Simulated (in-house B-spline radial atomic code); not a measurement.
Bh⁷⁺. Computed with a B-spline radial atomic code. Model: all-electron spherical atom, spin shells full or empty, radial basis limit, no spin-orbit coupling, Breit or QED, empty-state partial waves extrapolated as (l+1/2)^-4, RPA, G0W0 and static COHSEX of the highest shell as one setting changes (uncorrelated shells keep exact exchange).

Without the two-electron picture change, core correlation of heavy ions comes too large.

Given: element Bh; charge 7; filled core Rn; hamiltonian one-electron scalar X2C; mean-field start PBE0; highest l of empty states 9; nuclear rms radius 5.9733 fm; highest mean-field shell 5f.

Shell: 5f 7 7 (electrons up and down).

```
lowest nl shells left uncorrelated  RPA correlation energy (hartree)  G0W0 level (eV)  G0W0 minus most complete (meV)  COHSEX level (eV)  linearised minus solved G0W0 (meV)
                                 0                           -9.7887          -134.09                               0            -139.09                               -14.2
                                 1                           -9.3944          -134.09                               0            -139.09                               -14.2
                                 2                           -9.1468          -134.09                             0.2            -139.09                               -14.2
                                 3                           -8.4541          -134.09                             0.8            -139.09                               -14.2
                                 4                           -8.2439          -134.09                             2.3            -139.09                               -14.2
                                 5                           -7.5839          -134.08                             8.7            -139.09                               -14.2
                                 6                            -6.463          -134.08                             7.5            -139.14                               -14.2
                                 7                                 ?                ?                               ?                  ?                                   ?
                                 8                                 ?                ?                               ?                  ?                                   ?
                                 9                           -4.6502          -134.02                            63.6            -139.02                                 -14
                                10                           -3.1528          -133.98                             104            -138.84                               -13.9
                                11                           -3.0015          -133.97                           116.1            -138.82                               -13.8
                                12                           -2.5112          -133.98                           110.9            -138.76                               -13.9
                                13                           -1.6253          -134.67                          -580.7            -139.64                               -16.7
                                14                           -1.4505          -134.76                          -674.3            -139.57                               -17.1
                                15                          -0.84316          -135.25                         -1165.2            -139.12                               -12.9
```

Problem. What follows for lowest nl shells left uncorrelated = 8?

Solution. RPA correlation energy -5.6878 hartree; G0W0 level -134.06 eV; G0W0 minus most complete 30.5 meV; COHSEX level -139.09 eV; linearised minus solved G0W0 -14.1 meV.

Problem. What follows for lowest nl shells left uncorrelated = 7?

Solution. RPA correlation energy -6.2718 hartree; G0W0 level -134.08 eV; G0W0 minus most complete 12.6 meV; COHSEX level -139.13 eV; linearised minus solved G0W0 -14.2 meV.

Time and hardware: 16 timed runs behind this took 2.1 to 10 s of wall time each (median 6.2 s), on one thread of Arm Neoverse N1. The hosts were shared with other jobs, which can slow a run.
